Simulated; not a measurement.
Q: Pa4+, 87 electrons, occupied as [Rn] 5f1. Calculated with a radial shooting solver on a logarithmic mesh with Libxc functionals: Dirac Kohn-Sham, PBEsol, spin-unpolarised, spherical densities, finite nucleus; open shells fill j = l - 1/2 first; Fermi nuclear charge, rms radius 5.6995 fm. Some entries of the table are withheld. Estimate them.

orbital,occ.,eigenvalue (hartree),<r^2> (bohr^2),r(max) (bohr)
1s1/2,2,-4139.093,0.0002704,0.008293
2s1/2,2,-771.0277,0.003990,0.04940
2p1/2,2,-744.0428,0.002752,0.03533
2p3/2,4,-610.8991,0.003919,0.04413
3s1/2,2,(1),0.02580,0.1393
3p1/2,2,(2),0.02318,0.1290
3p3/2,4,(3),0.02932,0.1465
3d3/2,4,-131.8333,0.02204,0.1128
3d5/2,6,-125.5886,0.02367,0.1174
4s1/2,2,-50.30810,0.1200,0.3103
4p1/2,2,-44.69413,0.1198,0.3062
4p3/2,4,-36.76228,0.1477,0.3404
4d3/2,4,-27.71726,0.1477,0.3284
4d5/2,6,-26.25335,0.1566,0.3383
4f5/2,6,-14.37492,0.1518,0.2886
4f7/2,8,-13.99746,0.1563,0.2929
5s1/2,2,-12.15350,0.5208,0.6474
5p1/2,2,-9.98739,0.5675,0.6668
5p3/2,4,-8.13300,0.6999,0.7386
5d3/2,4,-4.94447,0.8951,0.8016
5d5/2,6,-4.66929,0.9521,0.8253
6s1/2,2,-2.97612,2.443,1.374
6p1/2,2,(4),2.974,1.493
6p3/2,4,(5),3.698,1.668
5f5/2,1,-1.40451,2.252,1.077
5f7/2,0,-1.37321,2.338,1.096

A: 
(1) 3s1/2 eigenvalue (hartree): -194.9218
(2) 3p1/2 eigenvalue (hartree): -182.4854
(3) 3p3/2 eigenvalue (hartree): -151.9030
(4) 6p1/2 eigenvalue (hartree): -2.33029
(5) 6p3/2 eigenvalue (hartree): -1.99307

Time and hardware: the run behind this needed 0.24 s (wall time) on one thread of Arm Neoverse N1. The host was shared with other jobs.
